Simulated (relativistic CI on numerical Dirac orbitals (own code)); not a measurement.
Energy levels of Fl¹⁰⁴⁺

Computed by Dirac-Coulomb-Breit CI, separate exchange-only KLI orbitals for each configuration, a model potential for QED, unscaled Slater integrals (own radial code, finite nucleus).

Configuration list (outside the closed core 1s2): 2s²2p⁶, 2s²2p⁵3s, 2s²2p⁵3p, 2s²2p⁵3d, 2s2p⁶3s, 2s²2p⁵4s, 2s²2p⁵4p, 2s²2p⁴3s², 2s2p⁶3p, 2s²2p⁵4d, 2s²2p⁵4f, 2s2p⁶3d, 2s²2p⁴3s3p, 2s²2p⁵5s, 2s²2p⁴3s3d, 2s²2p⁵5p, 2s²2p⁴3p², 2s²2p⁵5d, 2s²2p⁵5f, 2s²2p⁵5g, 2s²2p⁴3p3d, 2s²2p⁴3d², 2s2p⁵3s², 2s2p⁶4s, 2s2p⁵3s3p, 2s2p⁶4p, 2s2p⁶4d, 2s2p⁶4f, 2s2p⁵3s3d, 2s2p⁵3p², 2s2p⁵3p3d, 2s2p⁶5s, 2s2p⁶5p, 2s2p⁶5d, 2s2p⁶5f, 2s2p⁶5g. Levels of other configurations are missing.

| No. | Configuration | Term | J | E (10³ cm⁻¹) | % | Next component (%) | Lifetime (s) |
| --- | --- | --- | --- | --- | --- | --- | --- |
| 41 | 2s²2p⁵4f | ¹D | 2 | 249922 | 58 | 37 ³D | 5.55e-16 |
| 42 | 2s²2p⁵4f | ¹F | 3 | 249930 | 43 | 41 ³D | 5.89e-16 |
| 43 | 2s²2p⁵4f | ³F | 4 | 249941 | 72 | 23 ¹G | 5.89e-16 |
| 44 | 2s²2p⁵3p | ³D | 1 | 251510 | 74 | 22 ¹P | 6.10e-14 |
| 45 | 2s²2p⁵3p | ³P | 0 | 252595 | 65 | 34 ¹S | 2.93e-14 |
| 46 | 2s2p⁶3s | ³S | 1 | 256671 | 100 |  | 4.21e-16 |
| 47 | 2s2p⁶3s | ¹S | 0 | 257418 | 99 |  | 4.24e-16 |
| 48 | 2s2p⁶3p | ³P° | 1 | 258919 | 67 | 33 ¹P° | 1.57e-16 |
| 49 | 2s2p⁶3p | ³P° | 0 | 258997 | 100 |  | 4.21e-16 |
| 50 | 2s²2p⁵5s | ³P° | 2 | 268931 | 100 |  | 1.85e-15 |
| 51 | 2s²2p⁵5s | ¹P° | 1 | 268953 | 67 | 33 ³P° | 1.31e-15 |
| 52 | 2s²2p⁵5p | ³D | 2 | 269369 | 50 | 33 ¹D | 1.48e-15 |
| 53 | 2s²2p⁵5p | ³P | 1 | 269375 | 50 | 30 ³S | 1.49e-15 |
| 54 | 2s²2p⁵5p | ³D | 3 | 275023 | 100 |  | 5.79e-15 |
| 55 | 2s²2p⁵5p | ¹P | 1 | 275029 | 56 | 37 ³S | 5.81e-15 |
| 56 | 2s²2p⁵5p | ³P | 2 | 275063 | 67 | 33 ¹D | 5.69e-15 |
| 57 | 2s²2p⁵5p | ¹S | 0 | 275201 | 67 | 33 ³P | 5.48e-15 |
| 58 | 2s²2p⁵5d | ³P° | 0 | 275440 | 100 |  | 2.02e-15 |
| 59 | 2s²2p⁵5d | ³F° | 3 | 275443 | 53 | 40 ¹F° | 2.00e-15 |
| 60 | 2s²2p⁵5d | ³P° | 1 | 275456 | 56 | 39 ³D° | 1.43e-15 |
| 61 | 2s²2p⁵5d | ³D° | 2 | 275474 | 54 | 20 ¹D° | 2.01e-15 |
| 62 | 2s²2p⁵5d | ³F° | 4 | 276557 | 100 |  | 1.62e-15 |
| 63 | 2s²2p⁵5d | ¹D° | 2 | 276581 | 47 | 42 ³P° | 1.62e-15 |
| 64 | 2s²2p⁵5d | ³D° | 3 | 276605 | 71 | 27 ¹F° | 1.62e-15 |
| 65 | 2s²2p⁵5d | ¹P° | 1 | 276662 | 61 | 27 ³P° | 3.21e-16 |
| 66 | 2s²2p⁵5f | ³G | 4 | 276759 | 53 | 43 ¹G | 1.03e-15 |
| 67 | 2s²2p⁵5f | ³D | 1 | 276765 | 100 |  | 1.05e-15 |
| 68 | 2s²2p⁵5f | ³F | 2 | 276780 | 50 | 41 ³D | 1.03e-15 |
| 69 | 2s²2p⁵5f | ³F | 3 | 276787 | 50 | 24 ¹F | 1.03e-15 |
| 70 | 2s²2p⁵5f | ³G | 5 | 277259 | 100 |  | 1.12e-15 |
| 71 | 2s²2p⁵5f | ¹D | 2 | 277280 | 58 | 36 ³D | 1.04e-15 |
| 72 | 2s²2p⁵5f | ¹F | 3 | 277280 | 43 | 41 ³D | 1.13e-15 |
| 73 | 2s²2p⁵5f | ³F | 4 | 277287 | 72 | 23 ¹G | 1.12e-15 |
| 74 | 2s²2p⁵5g | ³H° | 5 | 277289 | 53 | 45 ¹H° | 1.82e-15 |
| 75 | 2s²2p⁵5g | ³F° | 2 | 277297 | 100 |  | 1.82e-15 |
| 76 | 2s²2p⁵5g | ³G° | 3 | 277304 | 55 | 34 ³F° | 1.82e-15 |
| 77 | 2s²2p⁵5g | ³G° | 4 | 277304 | 47 | 26 ¹G° | 1.82e-15 |
| 78 | 2s²2p⁵5g | ³H° | 6 | 277582 | 100 |  | 1.88e-15 |
| 79 | 2s²2p⁵5g | ¹F° | 3 | 277589 | 56 | 41 ³F° | 1.88e-15 |
| 80 | 2s²2p⁵5g | ¹G° | 4 | 277596 | 41 | 40 ³F° | 1.88e-15 |
| 81 | 2s²2p⁵5g | ³G° | 5 | 277596 | 71 | 22 ¹H° | 1.88e-15 |
| 82 | 2s²2p⁵3p | ³D | 2 | 279681 | 50 | 33 ¹D | 4.68e-15 |
| 83 | 2s²2p⁵3p | ³P | 1 | 279711 | 50 | 29 ³S | 4.85e-15 |
| 84 | 2s²2p⁵3d | ³F° | 2 | 281988 | 75 | 20 ¹D° | 6.42e-15 |
| 85 | 2s²2p⁵3d | ³D° | 1 | 282190 | 50 | 33 ¹P° | 7.89e-17 |
| 86 | 2s2p⁶3p | ³P° | 2 | 286858 | 80 | 9 2s²2p⁵3d ³P° | 4.86e-16 |
| 87 | 2s2p⁶3p | ¹P° | 1 | 287058 | 67 | 33 ³P° | 2.63e-16 |
| 88 | 2s²2p⁵3d | ³F° | 3 | 287119 | 44 | 33 ¹F° | 5.80e-14 |
| 89 | 2s²2p⁵3d | ³P° | 2 | 287175 | 39 | 28 ³D° | 1.89e-15 |
| 90 | 2s2p⁶3d | ³D | 2 | 289242 | 62 | 38 ¹D | 3.64e-16 |
| 91 | 2s2p⁶3d | ³D | 1 | 289247 | 100 |  | 3.84e-16 |
| 92 | 2s2p⁶3d | ³D | 3 | 294244 | 100 |  | 4.11e-16 |
| 93 | 2s2p⁶3d | ¹D | 2 | 294424 | 62 | 38 ³D | 3.70e-16 |
| 94 | 2s²2p⁴3s² | ³P | 2 | 303556 | 66 | 33 ¹D | 4.29e-16 |
| 95 | 2s²2p⁴3s² | ¹S | 0 | 304555 | 66 | 33 ³P | 4.28e-16 |
| 96 | 2p⁴(1D)3s<2D>3p | ³D° | 2 | 305258 | 23 | 23 ⁵P° | 1.30e-15 |
| 97 | 2p⁴(3P)3s<4P>3p | ³D° | 3 | 305433 | 40 | 23 ⁵D° | 2.40e-15 |
| 98 | 2p⁴(3P)3s<2P>3p | ¹D° | 2 | 305580 | 25 | 23 ³D° | 5.02e-16 |
| 99 | 2p⁴(3P)3s<2P>3p | ³P° | 1 | 305649 | 34 | 22 ³D° | 4.25e-16 |
| 100 | 2p⁴(1S)3s<2S>3p | ³P° | 0 | 306274 | 78 | 19 ⁵D° | 8.43e-16 |
| 101 | 2p⁴(1S)3s<2S>3p | ³P° | 1 | 306517 | 51 | 24 ¹P° | 8.39e-16 |
| 102 | 2p⁴(3P)3p²(1S) | ³P | 2 | 307837 | 30 | 18 ³D | 1.76e-14 |
| 103 | 2p⁴(1S)3p²(3P) | ³P | 0 | 308834 | 62 | 24 ¹S | 1.73e-14 |
| 104 | 2s²2p⁵4s | ³P° | 1 | 331714 | 67 | 33 ¹P° |  |
| 105 | 2s²2p⁵4s | ³P° | 0 | 331718 | 100 |  |  |
| 106 | 2s²2p⁵4p | ³D | 1 | 332536 | 74 | 22 ¹P |  |
| 107 | 2s²2p⁵4p | ³P | 0 | 332901 | 66 | 34 ¹S |  |
| 108 | 2p⁴(3P)3s<4P>3p | ⁵D° | 4 | 333273 | 67 | 33 ³F° |  |
| 109 | 2p⁴(1D)3s<2D>3p | ³D° | 3 | 333347 | 54 | 37 ⁵P° |  |
| 110 | 2p⁴(1D)3s<2D>3p | ³P° | 0 | 333492 | 61 | 37 ¹S° |  |

Energies count from the lowest computed level; ° marks odd parity; lifetimes are radiative, by E1, M1, E2, M2 decay to levels of this space only; some are left blank where a channel outside the calculation adds to the decay or the decay crosses a small, uncertain gap. Percentages are summed over parent terms; the parents shown are those of the largest component, closed shells are left out there, and <> holds an intermediate term.

The mean weight of the leading LS term, summed over parents, in these 70 levels is 65 %, and that of the leading jj configuration (from the same eigenvectors) 99 %, so jj coupling describes them better and the LS labels are nominal.

At this charge energies of transitions that change n are usually good to better than 1 %, and those within a shell (Δn = 0) to a few per cent.

LS names give the leading component of a level, which can be under half, so a name can repeat, a term be missing and a line seem to break the LS rules.

Run time: the run behind this needed 5.3 s (wall time) on one thread (processor not recorded).
